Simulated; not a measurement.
One change: `FC(Cl)C=S` becomes `BOC(F)Cl`.

PBE0-D4/def2-TZVP geometries, multiplicity 1. Each molecule was computed in one conformer, which needn't be the lowest.

```
                                      property  `FC(Cl)C=S`
             LUMO energy (PBE/def2-TZVPP) / eV        -3.96
             HOMO energy (PBE/def2-TZVPP) / eV        -5.95
           LUMO energy (B3LYP/def2-TZVPP) / eV        -3.24
size of the dipole moment (PBE/def2-TZVPP) / D         0.12
         HOMO energy (ωB97M-V/def2-TZVPP) / eV        -9.46
         HOMO–LUMO gap (B3LYP/def2-TZVPP) / eV         3.76
```

(1) What does the change do to each property? (Best estimate.)

## Answers

(1) The program gave:
| property | `BOC(F)Cl` | shift |
| --- | --- | --- |
| LUMO energy (PBE/def2-TZVPP) / eV | -2.23 | 1.73 |
| HOMO energy (PBE/def2-TZVPP) / eV | -7.86 | -1.91 |
| LUMO energy (B3LYP/def2-TZVPP) / eV | -1.46 | 1.78 |
| size of the dipole moment (PBE/def2-TZVPP) / D | 1.52 | 1.40 |
| HOMO energy (ωB97M-V/def2-TZVPP) / eV | -11.66 | -2.20 |
| HOMO–LUMO gap (B3LYP/def2-TZVPP) / eV | 7.59 | 3.83 |

With PBE0 the HOMO falls by 2.08 eV and the LUMO rises by 1.85 eV, so the gap widens by about 3.93 eV. PBE moves the HOMO by -1.91 eV and ωB97M-V by -2.20 eV. The zero-point energy changes by 25.5 kJ/mol with +3 modes. Dipoles are sizes alone; their direction can turn.

B3LYP here is the variant with VWN-RPA as its local correlation; programs differ in this.

Positive LUMOs are unbound, so they and the gaps depend on the basis.

Wall times of runs on species here (7 to 8 atoms): PBE0-D4/def2-TZVPP single point (2 runs), 4 to 4.5 s each; B97M-V/def2-TZVPP single point (2 runs), 14 to 15 s each; wB97M-V/def2-TZVPP single point (2 runs), 16 to 18 s each; PBE0-D4/def2-TZVP relaxation (2 runs), 49 to 54 s each; PBE0-D4/def2-TZVP vibrational analysis (2 runs), 2.5 to 2.7 min each. They ran on 2 threads of Arm Neoverse V1. The hosts were shared, and the program was a development build.
